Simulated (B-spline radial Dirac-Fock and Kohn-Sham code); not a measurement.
Model: Dirac-Fock orbitals of the configuration average with a finite nucleus. Program: a radial atomic solver.

Q: This computed X-ray form factor belongs to an atom or ion in its tabulated ground configuration. Which?

```csv
sin θ/λ (Å⁻¹),f₀
0.05,32.979
0.3,32.248
0.45,31.354
0.6,30.182
1.1,25.148
1.4,22.004
2.5,13.374
3.5,8.737
5,5.521
```

A: At⁵²⁺, with 33 electrons in [Ar] 3d10 4s2 4p3. f₀ tends to the number of electrons as s goes to zero, which the first rows give only roughly, and the rate of fall reflects the nuclear charge, 85.

Q: This computed X-ray form factor belongs to an atom or ion in its tabulated ground configuration. Which?

```csv
sin θ/λ (Å⁻¹),f₀
0.06,41.924
0.09,41.830
0.23,40.912
0.27,40.513
0.33,39.811
0.4,38.850
0.48,37.591
1.48,20.204
2.6,12.238
```

A: Tl³⁹⁺, with 42 electrons in [Kr] 4d6. f₀ tends to the number of electrons as s goes to zero, which the first rows give only roughly, and the rate of fall reflects the nuclear charge, 81.

Q: This computed X-ray form factor belongs to an atom or ion in its tabulated ground configuration. Which?

| sin θ/λ (Å⁻¹) | f₀ |
| --- | --- |
| 0.08 | 61.163 |
| 0.16 | 58.805 |
| 0.32 | 51.190 |
| 0.4 | 46.870 |
| 0.51 | 41.176 |
| 1.27 | 19.227 |
| 2.02 | 13.154 |
| 2.54 | 10.152 |
| 4.02 | 5.437 |

A: Lu⁹⁺, with 62 electrons in [Kr] 4d10 4f12 5s2 5p2. f₀ tends to the number of electrons as s goes to zero, which the first rows give only roughly, and the rate of fall reflects the nuclear charge, 71.

Q: This computed X-ray form factor belongs to an atom or ion in its tabulated ground configuration. Which?

| sin θ/λ (Å⁻¹) | f₀ |
| --- | --- |
| 0.04 | 6.999 |
| 0.05 | 6.999 |
| 0.06 | 6.998 |
| 0.07 | 6.997 |
| 0.11 | 6.993 |
| 0.19 | 6.979 |
| 0.23 | 6.969 |
| 0.76 | 6.675 |
| 1.38 | 6.007 |

A: In⁴²⁺, with 7 electrons in [He] 2s2 2p3. f₀ tends to the number of electrons as s goes to zero, which the first rows give only roughly, and the rate of fall reflects the nuclear charge, 49.
